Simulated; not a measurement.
Species: Fr24+. Configuration: [Kr] 4d10 4f14 5s2 5p1.

Calculated with a radial shooting solver on a logarithmic mesh with Libxc functionals: scalar-relativistic Kohn-Sham, LB94 model potential, spin-polarised, spherical densities, finite nucleus; open shells are filled with parallel spins first (spin-orbit coupling, left out, can overturn this in heavy ions); Fermi nuclear charge, rms radius 5.6951 fm.

Energy parts (hartree):
part                   energy
kinetic            27714.2381
electron-nucleus  -58955.5828
Hartree             7629.1788
(The LB94 potential has no energy functional, so no total or exchange-correlation energy is given.)

Orbitals (lengths in bohr, moments of r in powers of bohr; <r^-3> diverges for s and p1/2; r(max) is where P^2 peaks):
orbital  occ.  eigenvalue (hartree)    r(max)      <r^2>      <r>  <r^-3>
1s up       1             -3758.145  0.008947  0.0003048  0.01478       -
1s down     1             -3758.144  0.008947  0.0003048  0.01478       -
2s up       1             -707.1590   0.05247   0.004582  0.06211       -
2s down     1             -707.1524   0.05247   0.004582  0.06211       -
2p up       3             -601.8660   0.04421   0.003987  0.05706   37840
2p down     3             -601.8567   0.04421   0.003987  0.05706   37840
3s up       1             -191.5498    0.1481    0.02933   0.1601       -
3s down     1             -191.5425    0.1481    0.02933   0.1601       -
3p up       3             -161.8457    0.1495    0.03081   0.1630    8995
3p down     3             -161.8385    0.1495    0.03081   0.1630    8995
3d up       5             -133.8079    0.1218    0.02553   0.1478    1050
3d down     5             -133.8021    0.1218    0.02553   0.1478    1050
4s up       1             -62.80297    0.3306     0.1369   0.3485       -
4s down     1             -62.79576    0.3306     0.1370   0.3486       -
4p up       3             -53.04604    0.3506     0.1571   0.3723    2307
4p down     3             -53.04320    0.3506     0.1573   0.3724    2305
4d down     5             -42.45693    0.3541     0.1711   0.3860   244.7
4d up       5             -42.45547    0.3540     0.1709   0.3858   245.0
4f down     7             -30.96809    0.3092     0.1712   0.3830   54.41
4f up       7             -30.96529    0.3091     0.1709   0.3827   54.49
5s down     1             -28.50366    0.6722     0.5257   0.6873       -
5s up       1             -28.48356    0.6726     0.5270   0.6882       -
5p down     0             -25.05597    0.7288     0.6169   0.7435   691.0
5p up       1             -25.04701    0.7296     0.6189   0.7448   686.6

The highest occupied level is 5p up at -681.56 eV. The configuration is held as typed, so some empty levels lie below it. The density falls to 0.001 e/bohr^3 at r = 1.53 bohr. Spin moment in Bohr magnetons: 1. The electron density at the nucleus is 4.465e+06 e/bohr^3 (large components only). For comparison, the ionisation energy in NIST's Atomic Spectra Database is 720 eV (theoretical). In exact Kohn-Sham theory the highest level is minus the ionisation energy, but local and semilocal functionals leave it too shallow, through self-interaction and a potential that decays too fast; potentials with the right tail come closer.

The calculation behind this needed 0.32 s (wall time) on one thread (processor not recorded).
